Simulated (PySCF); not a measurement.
## How methods differ on the ionisation energy of U

U [Rn] 5f3 6d1 7s2 (high-spin determinant) → U⁺ [Rn] 5f3 7s2 (high-spin determinant), as a difference of total energies. All numbers are calculated (PySCF 2.14, the spin-free X2C one-electron Hamiltonian (Gaussian nucleus), in cc-pVDZ-X2C). Correlated levels: valence: [Xe] 4f14 5d10 frozen. The calculations carry no spin-orbit coupling.

```csv
method,ionisation energy (eV),plus first-order spin-orbit estimate,error of that sum (eV)
UHF,5.161,5.367,-0.827
MP2 (valence),5.610,5.816,-0.378
SCS-MP2 (valence),5.459,5.665,-0.529
CCSD (valence),5.659,5.865,-0.329
CCSD(T) (valence),5.724,5.930,-0.264
```

Reference: 6.194 eV (measured; NIST Atomic Spectra Database, ionization energies).

A first-order spin-orbit estimate (lowest level to lowest level, LS coupling) adds 0.206 eV.

Errors of the correlated levels include the incompleteness of this basis and the frozen core.

One determinant can mix LS terms or lose the atom's symmetry, so its energy needn't be that of a pure term.
